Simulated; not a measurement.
Ru12+, configuration [Ar] 3d10 4s2 4p(1/2: 1, 3/2: 1).

All-electron calculation, Dirac Kohn-Sham, relativistic LDA (MacDonald-Vosko exchange, VWN5 correlation), spin-unpolarised, spherical densities, finite nucleus; Fermi nuclear charge, rms radius 4.4809 fm. Program: a radial shooting solver on a logarithmic mesh with Libxc functionals.

Energy parts (Ry):
| part | energy |
|---|---|
| total | -8947.94773 |
| kinetic | 9291.45559 |
| electron-nucleus | -21044.04706 |
| Hartree | 3034.73028 |
| exchange-correlation | -230.08655 |

Orbitals (lengths in bohr, moments of r in powers of bohr; <r^-3> diverges for s and p1/2; r(90%) holds 90 % of the orbital's charge):
| orbital | occ. | eigenvalue (Ry) | r(90%) | <r^-3> |
|---|---|---|---|---|
| 1s1/2 | 2 | -1621.579 | 0.0601 | - |
| 2s1/2 | 2 | -249.3691 | 0.225 | - |
| 2p1/2 | 2 | -232.2385 | 0.203 | - |
| 2p3/2 | 4 | -222.6854 | 0.209 | 2789 |
| 3s1/2 | 2 | -58.61721 | 0.592 | - |
| 3p1/2 | 2 | -51.91860 | 0.594 | - |
| 3p3/2 | 4 | -50.26997 | 0.608 | 488.4 |
| 3d3/2 | 4 | -38.34412 | 0.598 | 73.76 |
| 3d5/2 | 6 | -38.01765 | 0.603 | 70.01 |
| 4s1/2 | 2 | -21.51057 | 1.30 | - |
| 4p1/2 | 1 | -19.22785 | 1.36 | - |
| 4p3/2 | 1 | -18.86318 | 1.39 | 109.1 |

The highest occupied level is 4p3/2 at -256.65 eV. The density falls to 0.001 e/bohr^3 at r = 2.03 bohr.

The calculation behind this needed 0.09 s (wall time) on one thread (processor not recorded).
